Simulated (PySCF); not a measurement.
A PySCF script (with the pyscf-properties extension) for the NMR shieldings of `CCCC[Si@H]([SiH3])[GeH3]`, C4H16GeSi2, on a GFN2-xTB geometry:

```python
import basis_set_exchange as bse
import numpy as np
from pyscf import gto, dft
from pyscf.prop import nmr

atoms = """
C    -3.597966   -0.525582   -0.219879
C    -2.469744    0.496527   -0.156870
C    -1.136430   -0.154301    0.203116
C     0.006555    0.850491    0.283037
Si    1.676571    0.009037    0.678035
Si    3.443299    1.515148    0.634741
Ge    1.927052   -1.751423   -0.867813
H    -3.386661   -1.277118   -0.977591
H    -4.540834   -0.043200   -0.466914
H    -3.710411   -1.029625    0.737761
H    -2.709390    1.260724    0.587067
H    -2.376382    0.994708   -1.125218
H    -0.897222   -0.911544   -0.552429
H    -1.234916   -0.668337    1.162635
H     0.079543    1.382449   -0.669048
H    -0.225724    1.602195    1.039819
H     1.513248   -0.620294    2.004309
H     3.277727    2.609499    1.594198
H     3.616057    2.132917   -0.683880
H     4.709048    0.852824    0.958286
H     1.225647   -3.047376   -0.566780
H     1.461954   -1.453508   -2.267392
H     3.344225   -2.197227   -1.091470
"""
names = dict.fromkeys(["C", "Si", "Ge", "H"], "pcSseg-1")
basis = {el: gto.basis.parse(bse.get_basis(n, elements=[el], fmt="nwchem")) for el, n in names.items()}
mol = gto.M(atom=atoms, basis=basis, charge=0, verbose=0)
mf = dft.RKS(mol, xc="PBE0")
mf.grids.level = 2
mf.grids.alignment = dft.numint.BLKSIZE   # the property module wants whole blocks of grid points
mf.conv_tol = 1e-9
mf.kernel()

calc = nmr.RKS(mf)   # GIAO
C = mf.mo_coeff
Co = C[:, mf.mo_occ > 0]
resp = mf.gen_response(singlet=True, hermi=2)
def vind(x):   # induced exchange potential for any number of trial vectors
    d = np.einsum("pi,xij,qj->xpq", C, 2 * x.reshape(-1, C.shape[1], Co.shape[1]), Co, optimize=True)
    return np.einsum("xpq,pi,qj->xij", resp(d - d.transpose(0, 2, 1)), C, Co, optimize=True).ravel()
mo1, _ = nmr.rhf.solve_mo1(calc, with_cphf=vind)
sigma = calc.kernel(mo1)
for i, s in enumerate(sigma):   # ppm
    w = np.linalg.eigvalsh((s + s.T) / 2)
    print("%2d %-2s iso %8.1f  s11 %8.1f  s22 %8.1f  s33 %8.1f" % (i, mol.atom_pure_symbol(i), w.mean(), *w))
```

**Question.** What are the results?

**Answer.** 
```
 0 C  iso    169.9  s11    157.9  s22    163.8  s33    187.9
 1 C  iso    154.3  s11    138.4  s22    151.3  s33    173.1
 2 C  iso    149.8  s11    131.1  s22    144.2  s33    174.3
 3 C  iso    171.5  s11    162.4  s22    164.9  s33    187.2
 4 Si iso    421.4  s11    381.3  s22    406.1  s33    476.7
 5 Si iso    463.7  s11    452.3  s22    458.2  s33    480.5
 6 Ge iso   1707.2  s11   1666.4  s22   1699.8  s33   1755.5
 7 H  iso     30.7  s11     26.3  s22     29.7  s33     36.2
 8 H  iso     30.5  s11     25.6  s22     27.5  s33     38.3
 9 H  iso     30.8  s11     26.6  s22     29.1  s33     36.6
10 H  iso     30.3  s11     25.2  s22     30.6  s33     35.1
11 H  iso     30.3  s11     25.6  s22     30.8  s33     34.6
12 H  iso     30.4  s11     23.5  s22     31.7  s33     36.1
13 H  iso     30.4  s11     25.5  s22     31.8  s33     33.9
14 H  iso     31.1  s11     26.4  s22     31.2  s33     35.7
15 H  iso     30.8  s11     25.0  s22     30.7  s33     36.6
16 H  iso     27.6  s11     24.7  s22     25.4  s33     32.8
17 H  iso     28.2  s11     24.3  s22     25.9  s33     34.3
18 H  iso     28.2  s11     24.8  s22     26.5  s33     33.5
19 H  iso     28.2  s11     24.3  s22     26.1  s33     34.3
20 H  iso     28.4  s11     21.5  s22     23.3  s33     40.4
21 H  iso     28.7  s11     22.1  s22     23.8  s33     40.2
22 H  iso     28.7  s11     21.6  s22     23.2  s33     41.3
```

These numbers come from an equivalent density-fitted implementation of the same equations, which agrees with the script to about 0.01 ppm for H and up to a few tenths of a ppm for heavy atoms, so last digits may differ.

Relativistic effects, spin–orbit coupling among them, are left out; they matter for Ge and for the light atoms bonded to it.

Size and cost of the density-fitted run: 237 basis functions, 81 s wall time on 1 thread of an Arm Neoverse V1, shared host; peak memory 1.1 GiB.
